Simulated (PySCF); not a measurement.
All of these have the formula C7H12. The calculation used TDDFT PBE0/def2-SVPD, vertical, gas phase, core orbitals frozen in the response (PySCF). Geometries: GFN2-xTB; one conformer of each isolated species. Triplets are in the Tamm–Dancoff approximation.

**Question.** Rank by computed S1–T1 gap, highest first.
A. `CC1=CCCCC1`
B. `C/C=C(\C)C1CC1`
C. `C=CCCCC=C`
D. `C(CC)#CCCC`

**Answer.** C (2.51 eV), B (2.07 eV), A (1.89 eV), D (1.04 eV).

| SMILES | S1−T1 (eV) | S1 (eV) | T1 (eV) | S1 mainly | T1 mainly | f(S1) |
| --- | --- | --- | --- | --- | --- | --- |
| C=CCCCC=C | 2.51 | 6.96 | 4.45 | H→L (93%) | H→L (58%) | 0.403 |
| C/C=C(\C)C1CC1 | 2.07 | 6.04 | 3.98 | H→L+1 (95%) | H→L (94%) | 0.002 |
| CC1=CCCCC1 | 1.89 | 6.23 | 4.34 | H→L (74%) | H→L (52%) | 0.017 |
| CCC#CCCC | 1.04 | 6.50 | 5.45 | H→L+1 (62%) | H→L+3 (27%) | 0.000 |

H and L stand for HOMO and LUMO. For `C/C=C(\C)C1CC1` and `CCC#CCCC` the leading configurations of S1 and T1 differ. Singlets come from full response and triplets from the Tamm–Dancoff approximation.

Cost: 4 timed runs behind this (TDDFT PBE0/def2-SVPD; inputs of 19 atoms) took 38 to 62 s of wall time each, on one thread of various Arm Neoverse and Intel Xeon processors. The hosts were shared with other jobs.
